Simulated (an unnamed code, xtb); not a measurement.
# Isomers of C5H5F2N in order of energy

4 gas-phase structures of C5H5F2N, from a drawn sample of its isomers (lower ones may exist). Each was relaxed with GFN2-xTB:

A. `Cc1[nH]c(F)cc1F`, a singlet
B. `Cc1c[nH]c(F)c1F`, a singlet
C. `FC(F)c1ccc[nH]1`, a singlet
D. `N#C[C@@H]1C[C@@H](F)[C@@H]1F`, a singlet

Estimate their order in r2SCAN-D4/def2-SVP energy at these geometries, lowest first.

Calculated order at r2SCAN-D4/def2-SVP: C (0.000), A (0.447), B (0.651), D (1.543) eV.

Energies above the lowest of each column, in eV; the last columns are at PBE-D3(BJ)/def2-SVP geometries and were run for some of them only (a dash: not run or not comparable):

```tsv
structure	GFN2-xTB	HF/STO-3G	r2SCAN-D4/def2-SVP	PBE-D3(BJ)/def2-SVP	CCSD(T)/def2-SVP + ΔMP2/def2-TZVPP
C	0.054	0.300	0.000	0.000	0.000
A	0.000	0.000	0.447	0.379	0.615
B	0.178	0.174	0.651	0.573	0.785
D	1.447	0.111	1.543	–	–
```

CCSD(T)/def2-SVP + ΔMP2/def2-TZVPP puts C lowest of those it was run on; GFN2-xTB picks A, HF/STO-3G picks A. Flexible structures stand in one conformer each, not always the lowest. Frequencies (GFN2-xTB) were run for A, B, C alone. ΔMP2 is the change of the MP2 energy from the smaller to the larger basis.

Over these structures GFN2-xTB departs from r2SCAN-D4/def2-SVP by 0.219 eV on average once a common shift is removed. The r2SCAN-D4/def2-SVP energy: about 1.9 s on a shared host (unnamed code).

Hardware used for the timed runs behind this: 4 threads of Arm Neoverse V1. The machines were shared, and the unnamed code was a development build.
